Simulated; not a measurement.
Isomers of C$_{3}$H$_{7}$AgN$_{2}$Si (singlet), relaxed with PBE-D4/def2-SVP; total energies from the program at r2SCAN0-D4/def2-TZVP.

```tsv
isomer	description	energy (Eh)
A	Ag(IH)(SiH3) (C3H7AgN2Si)	-664.43123
B	Ag(pzH)(SiH3) (C3H7AgN2Si)	-664.43187
```

In the def2 sets Ag takes a core potential; there is no spin–orbit coupling.

**Question.** Work out the relative energies (1 Eh = 2625.5 kJ/mol) and the Boltzmann populations at 800 K from electronic energies alone (R = 8.314 J/mol/K).

**Answer.** ΔE: A 1.7, B 0.0 kJ/mol. RT = 6.65 kJ/mol. Factors exp(−ΔE/RT): A 0.774, B 1; sum 1.774. Populations: A 43.6 %, B 56.4 %. Zero-point energy, vibrational entropy and symmetry numbers are left out and can shift these; an error of 4 kJ/mol changes a ratio by a factor of 1.8. Over the other density-functional and correlated levels in def2 sets, the gap between B and A ranges from 0 to 9 kJ/mol.

Cost: of two timed runs behind this (r2SCAN0-D4/def2-TZVP single point; inputs of 14 atoms), the shorter took 9.5 s of wall time and the longer 10 s, on 4 threads of Arm Neoverse V1. The hosts were shared, so the times are rough. The program was a development build.
